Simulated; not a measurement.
A set of 12 reactions (ligand exchange), with CCSD(T)/CBS values in kJ/mol:

| reaction | ΔE |
| --- | --- |
| `C[SiH2]N[PH][AlH2]` + `O=C[SeH]` → `C[SiH2][Se]C=O` + `N[PH][AlH2]` | -8.3 |
| `BN[SiH](F)F` + `CN[SiH2]N` → `BN[SiH2]NC` + `N[SiH](F)F` | -7.9 |
| `NB[SiH2]Cl` + `O[SiH](O)S` → `O[SiH](O)S[SiH2]Cl` + `BN` | -86.6 |
| `BN[SiH](F)F` + `[NH2][GeH3]` → `F[SiH](F)[NH][GeH3]` + `BN` | -25.9 |
| `[CH3][Al]([CH3])[O]BCl` + `BC(O)O` → `BC(O)OBCl` + `[CH3][Al]([CH3])[OH]` | 37.2 |
| `BO[SiH2]C#C` + `N[SiH](F)F` → `BN[SiH](F)F` + `C#C[SiH2]O` | 2.7 |
| `CC(F)[SiH2]N` + H₂S → `N[SiH2]S` + `CCF` | -85.4 |
| `F[SiH2]F` + CH₃NH₂ → `CN[SiH2]F` + H–F | 74.5 |
| `CO[CH2][GaH][ZnH]` + `OCF` → `FC[O][ZnH]` + `CO[CH2][GaH2]` | -20.4 |
| `C[S][SnH2][CH3]` + `N=CO` → `[CH3][SnH2][O]C=N` + CH₃SH | 38.6 |
| `C=NCS[SiH3]` + `BN[SiH3]` → `BN([SiH3])[SiH3]` + `C=NCS` | 18.1 |
| `CCOBO` + `CC(=N)S` → `CC(=N)SBO` + `CCO` | 74.8 |

Computed with an electronic-structure code on PBE0-D4/def2-TZVP structures; ΔE is electronic, products minus reactants. CCSD(T)/CBS adds triple-zeta CCSD(T) − MP2 to the extrapolated MP2 energy (def2 sets, frozen cores). This one scheme is used for every species. DFT in def2-TZVPP. B3LYP here is the variant with VWN-RPA as its local correlation; programs differ in this. def2 core potentials past Kr. For Ga, Ge, Se, Sn outer-core shells are correlated without core-valence functions, which leaves a few kJ/mol of doubt a bond. Scalar relativity is left out up to krypton. One conformer a species, not always the lowest. Close contacts that the SMILES don't draw, and that count in the energies: Cl···Al 2.55 Å in `[CH3][Al]([CH3])[O]BCl`; O···B 1.66 Å in `BC(O)O`; O···B 1.70 Å in `BC(O)OBCl`.

Problem. Give the mean, mean absolute and largest difference (level minus CCSD(T)/CBS, kJ/mol) for: r2SCAN-D4, PBE0-D4, B3LYP-D4, ωB97X-V, B2PLYP, PBE, r2SCAN, B3LYP, HF/def2-TZVPP, MP2/def2-TZVPP, SCS-MP2/def2-TZVPP, CCSD(T)/def2-TZVPP, MP2/def2-QZVPP, SCS-MP2/def2-QZVPP. (Best estimate.)

Solution. Computed: 
```tsv
level	mean	mean absolute	largest
r2SCAN-D4	0.8	2.3	6.5
PBE0-D4	1.4	4.9	13.5
B3LYP-D4	1.4	2.5	6.1
ωB97X-V	0.6	2.2	-6.8
B2PLYP	0.5	3.0	7.4
PBE	1.9	5.6	14.6
r2SCAN	0.9	2.6	6.5
B3LYP	2.0	4.3	10.1
HF/def2-TZVPP	1.6	9.3	20.1
MP2/def2-TZVPP	-1.5	2.4	-8.5
SCS-MP2/def2-TZVPP	-0.8	3.5	-11.4
CCSD(T)/def2-TZVPP	0.3	2.2	5.2
MP2/def2-QZVPP	-1.8	2.5	-10.2
SCS-MP2/def2-QZVPP	-1.0	3.3	-10.7
```

The largest T1 diagnostic in the set is 0.016, for `FC[O][ZnH]` (customary mark 0.02).

CCSD(T)/CBS is a level of theory with its own doubt, and the functionals carry their triple-zeta basis error, so these figures describe this set and don't rank the functionals.

Wall-clock times of runs on species here (2 to 14 atoms): PBE0-D4/def2-TZVPP single point (44 runs), 0.15 to 15 s each on 2 to 4 threads, plus one NVIDIA H100 GPU for 2 of the runs; wB97X-V/def2-TZVPP single point (44 runs), 0.4 to 27 s each on 2 to 4 threads, plus one NVIDIA H100 GPU for 2 of the runs; MP2/def2-QZVPP single point (35 runs), 3.3 s to 2.5 min each on 2 to 4 threads, plus one NVIDIA H100 GPU for 2 of the runs; PBE0-D4/def2-TZVP vibrational analysis (34 runs), 1.2 s to 4.7 min each on 2 to 4 threads, plus one NVIDIA H100 GPU for one of the runs. They ran on various AMD EPYC, Arm Neoverse and Intel Xeon processors (where recorded). Some hosts and some GPUs were shared with other jobs. The program was a development build.
